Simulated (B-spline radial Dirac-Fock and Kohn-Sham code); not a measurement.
EELS cross sections of the Am N1 (4s) edge

System: the free americium atom, [Rn] 5f7 7s2. Level of theory: the first Born approximation with generalised oscillator strengths from a Dirac-Hartree-Slater potential (longitudinal and transverse terms; continuum final states only, so no white lines or fine structure); a radial atomic solver. The edge is taken at 1620.0 eV (tabulated value).

The run's input, task.json:

```json
{"items": [{
  "Z": 95,
  "q": 0,
  "cfg": [[1, 0, 2], [2, 0, 2], [2, 1, 6], [3, 0, 2], [3, 1, 6], [3, 2, 10], [4, 0, 2], [4, 1, 6], [4, 2, 10], [4, 3, 14], [5, 0, 2], [5, 1, 6], [5, 2, 10], [5, 3, 7], [6, 0, 2], [6, 1, 6], [7, 0, 2]],
  "A": 243,
  "rrms": 5.9048,
  "do": "eels",
  "beams": [[60, 5], [60, 10], [60, 50], [80, 100], [100, 5], [100, 20], [100, 100], [120, 10], [120, 20], [120, 100], [200, 10], [200, 20], [200, 100], [300, 10]],
  "edges": {"N1": 1620.0}
}]}
```

Launch: `python xray2_run.py task.json out`

Edge shape dσ/dE in barn per eV:

```
E − edge (eV)  100 kV, 100 mrad  200 kV, 20 mrad  300 kV, 10 mrad
            1             0.663            0.243            0.159
            3             0.646            0.237            0.156
            6             0.634            0.231            0.152
           10             0.627            0.226            0.149
           15             0.625            0.222            0.146
           20             0.624            0.220            0.144
           30             0.622            0.218            0.143
           40             0.618            0.216            0.142
           50             0.613            0.213            0.139
           65             0.608            0.207            0.136
           80             0.607            0.202            0.132
          100             0.609            0.197            0.128
          125             0.608            0.190            0.123
          150             0.601            0.183            0.119
          200             0.580            0.170            0.110
          250             0.554            0.159            0.102
          300             0.526            0.148           0.0947
```

For the first setting the maximum lies 1 eV above the edge. The intensity 300 eV above the edge is 79 % of the maximum.

Values without a named source are computed, but for edge energies of neutral atoms, which are taken from tables.
